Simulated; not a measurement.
`F[SiH2]C[SiH3]` + `N[CH2][GeH3]` → `[SiH3]N[CH2][GeH3]` + `C[SiH2]F` at 700 K and 1 bar (ligand exchange at the Si–C bond).

Isolated molecules relaxed with PBE0-D4/def2-TZVP; ΔE leaves out vibrations. CCSD(T)/CBS is the MP2 limit (def2-TZVPP, def2-QZVPP) plus CCSD(T) − MP2 in def2-TZVPP, frozen cores. For Ge outer-core shells are correlated without core-valence functions, which leaves a few kJ/mol of doubt a bond. Scalar relativity is left out up to krypton. One conformer a species, not always the lowest.

```tsv
species	CCSD(T)/CBS energy (Eh)	H − E (kJ/mol)	S (J/(mol·K))
`F[SiH2]C[SiH3]`	-720.28481	269.0	469.4
`N[CH2][GeH3]`	-2173.05667	269.6	407.9
`[SiH3]N[CH2][GeH3]`	-2463.35379	333.3	508.4
`C[SiH2]F`	-430.00374	203.1	369.0
```

H − E and S are ideal-gas, rigid-rotor, harmonic terms from PBE0-D4/def2-TZVP, for one conformer and one mirror image of each species. 1 Eh = 2625.50 kJ/mol, R = 8.31446 J/(mol·K).

Question: By hand: ΔE, ΔH, ΔS and ΔG.

Answer: ΔE = (-2463.35379) + (-430.00374) − (-720.28481) − (-2173.05667) = -0.01605 Eh = -42.1 kJ/mol. Δ(H − E) = 333.3 + 203.1 − 269.0 − 269.6 = -2.2, so ΔH = -44.3 kJ/mol. ΔS = 508.4 + 369.0 − 469.4 − 407.9 = 0.1 J/(mol·K). ΔG = -44.3 − 700 × (0.1)/1000 = -44.4 kJ/mol.

Question: By hand: the equilibrium constant, and the temperature at which ΔG would vanish if ΔH and ΔS stayed fixed.

Answer: log₁₀ K = −ΔG/(RT ln 10) = 3.3. ΔH and −TΔS have one sign here, so there is no such temperature. One of them is within its doubt of zero, so this could turn.

The number of gas molecules stays the same, so ΔS is small and ΔH decides. A doubt of 5 kJ/mol in ΔE shifts log₁₀ K by 0.4 here. Other conformers and mirror images would add mixing entropy, several J/(mol·K) or more a flexible species. Modes under 60 cm⁻¹, often nearly free rotors, make the harmonic entropy too high. These are equilibria of isolated gas molecules and say nothing of rates. Largest T1 diagnostic: 0.011 (customary marks: 0.02 for closed shells, 0.045 for open ones).

Wall times of runs on species here (8 to 13 atoms): PBE0-D4/def2-TZVPP single point (4 runs), 2.1 to 4.4 s each on 2 to 4 threads; PBE0-D4/def2-TZVP relaxation (4 runs), 10 to 52 s each on 2 to 4 threads; MP2/def2-QZVPP single point (4 runs), 11 to 38 s each on 2 to 4 threads; CCSD(T)/def2-TZVPP single point (4 runs), 1.9 s to 5.3 min each on 2 to 4 threads, plus one NVIDIA H100 GPU for one of the runs; PBE0-D4/def2-TZVP vibrational analysis (4 runs), 59 s to 2.3 min each on 2 to 4 threads. They ran on various AMD EPYC, Arm Neoverse and Intel Xeon processors (where recorded). Some hosts and some GPUs were shared with other jobs. The program was a development build.
